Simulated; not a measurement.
Reactions of `[CH3][Zn][Br]`.

Calculated with an electronic-structure code (gas phase, PBE0-D4/def2-TZVP geometries, no zero-point term in ΔE). CBS: MP2 limit from def2 TZ/QZ plus the TZ coupled-cluster correction, frozen cores. This one scheme is used for every species, atoms too. Open shells (•) are unrestricted, without spin–orbit coupling. Spin–orbit coupling would lower the free atoms: a little for C; clearly for Br. Elements past krypton have def2 core potentials. For Br, W outer-core shells are correlated without core-valence functions, so the limit isn't a true one: a few kJ/mol of doubt a bond, and 10 to 20 or more in all where bonds break to atoms. Scalar relativity is left out up to krypton. Each species was taken in one conformer, which may not be the lowest. Close contacts that the SMILES don't draw, and that count in the energies: Zn···O 2.23 Å in `OC[O][Zn][Br]`.

Task: Order these by ΔE at CCSD(T)/CBS, lowest first. (Best estimate.)
A. `[CH3][Zn][Br]` + NH₃ → `[NH2][Zn][Br]` + CH₄
B. `[CH3][Zn][Br]` + `F[Si]Cl` → `[F][Zn][Br]` + `C[Si]Cl`
C. `[CH3][Zn][Br]` + `CSC(O)=S` → `C[S][Zn][Br]` + `CC(O)=S`
D. `[CH3][Zn][Br]` + `OCO` → `OC[O][Zn][Br]` + CH₄
E. `[CH3][Zn][Br]` + `C#[C][AlH2]` → `C#[C][AlH][CH3]` + `[ZnH][Br]`
F. `[CH3][Zn][Br]` + `[O]=[W]([OH])([OH])([Cl])[Cl]` → `[ZnH][Br]` + `C[O][W](=[O])([OH])([Cl])[Cl]`
G. `[CH3][Zn][Br]` → Br• + C• + 3 H• + Zn (atom)
H. `[CH3][Zn][Br]` + `O=C([SiH3])OCO` → `OC[O][Zn][Br]` + `CC(=O)[SiH3]`

Result: C (-22.5 kcal/mol), D (-15.9 kcal/mol), A (-5.8 kcal/mol), E (-2.8 kcal/mol), H (-0.4 kcal/mol), F (+16.6 kcal/mol), B (+25.5 kcal/mol), G (+428.2 kcal/mol).

Largest T1 diagnostic: 0.021, for `C[O][W](=[O])([OH])([Cl])[Cl]`.

Wall-clock times of runs on species here (3 to 12 atoms): PBE0-D4/def2-TZVP relaxation (19 runs), 0.85 s to 2.1 min each on 2 to 4 threads, plus one NVIDIA H100 GPU for 2 of the runs; PBE0-D4/def2-TZVP vibrational analysis (14 runs), 1.7 s to 3.7 min each on 2 to 4 threads. They ran on various AMD EPYC, Arm Neoverse and Intel Xeon processors (where recorded). Some hosts and some GPUs were shared, and the program was a development build.
